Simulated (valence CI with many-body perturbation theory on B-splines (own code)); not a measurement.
## Md⁵⁰⁺: one-electron terms

Calculated by relativistic CI+MBPT: five valence electrons over a frozen Dirac-Fock core [Kr] 4d10, a basis of 7 s, 7 p, 7 d, 7 f, 4 g, 2 h functions for each j, with the one-electron correlation potential Σ1, the two-electron term Σ2, the three-electron term Σ3, Breit, model QED; selected CI, second order for the rest, scaled by the run's own slope (own B-spline code, finite nucleus).

No measured spectrum was set against this ion. As an estimate, large intervals hold to a few tenths of a per cent, small ones and those within an open d or f shell to about a per cent. Among the levels kept, up to 930 cm⁻¹ of a level comes from second order outside the variational space, and about a tenth of that is noise between levels of different J, which matters for small intervals. Only levels of the ground parity were solved; by the run's estimate the other parity begins above the list, which can be wrong where configurations are misplaced.

These are the spectroscopic orbitals of the CI (the correlating ones are not listed), shaped by the core and the other valence electrons. h is the expectation value of the core's Dirac-Fock operator, without the valence repulsion; Σ1 is computed up to l = 3 at one energy for each symmetry, that of its lowest orbital but kept below the first core excitation, so for empty shells it is not the orbital's own correlation shift; Breit and QED include the response of the core.

```tsv
Orbital	h (hartree)	Σ1 (cm⁻¹)	Breit (cm⁻¹)	QED (cm⁻¹)	⟨r⟩ (bohr)
5s1/2	-90.963	-21735	17775	13276	0.4738
6s1/2	-58.298	-7576	8796	6698	0.7409
7s1/2	-40.645	-3808	5027	3919	1.064
5p1/2	-87.543	-21206	26651	2032	0.4780
6p1/2	-56.501	-7788	13883	1080	0.7477
7p1/2	-39.569	-3950	7893	636	1.077
5p3/2	-80.508	-15162	12408	2407	0.5232
6p3/2	-52.849	-6314	6736	1323	0.8014
7p3/2	-37.419	-3354	4620	793	1.141
5d3/2	-75.376	-16145	10324	-558	0.5257
6d3/2	-50.073	-6874	5799	-297	0.8133
7d3/2	-35.748	-3698	3515	-176	1.162
5d5/2	-74.008	-14959	6818	-26.0	0.5368
6d5/2	-49.342	-6441	3791	-2.3	0.8263
7d5/2	-35.309	-3477	2348	2.7	1.178
4f5/2	-113.53	-33011	9075	-2110	0.2632
5f5/2	-68.164	-16497	4083	-690	0.5237
4f7/2	-112.54	-31510	2982	-1400	0.2670
5f7/2	-67.757	-15895	1676	-427	0.5277
5g7/2	-62.636		108	-281	0.4971
5g9/2	-62.511		-775	-180	0.4989
```

Among the shells of the start configuration 4f5, Σ1 is largest in size for 4f5/2, where it is 0.13 % of h.

Lowest root of each symmetry, sizes in configuration state functions:

```
   J  Parity  Roots  Reference  Variational  Second order  Change by selected CI (cm⁻¹)  Change by second order (cm⁻¹)
 1/2     odd     10         47        26539         88702                        -11517                            -20
 3/2     odd     21         88        26342         45606                        -11157                           -276
 5/2     odd     27        114        25575        217700                        -11838                           -343
 7/2     odd     30        125        24245        330465                        -10399                           -561
 9/2     odd     29        121        23872         89304                        -10626                           -872
11/2     odd     26        106        23457         82583                        -10773                           -791
13/2     odd     20         81        23316         68544                        -10595                           -743
15/2     odd     16         59        24476         49576                        -10333                           -467
17/2     odd      9         36        24326         31177                         -9731                           -157
19/2     odd      5         20        24417         14316                         -9877                            -50
21/2     odd      3          9        21192          3849                         -9721                             -4
23/2     odd      1          3        10592          4091                         -9605                             -6
```

Timing: the run behind this needed 4.9 min of wall time on one thread of Intel Xeon at 2.3 GHz. The host was shared with other jobs.
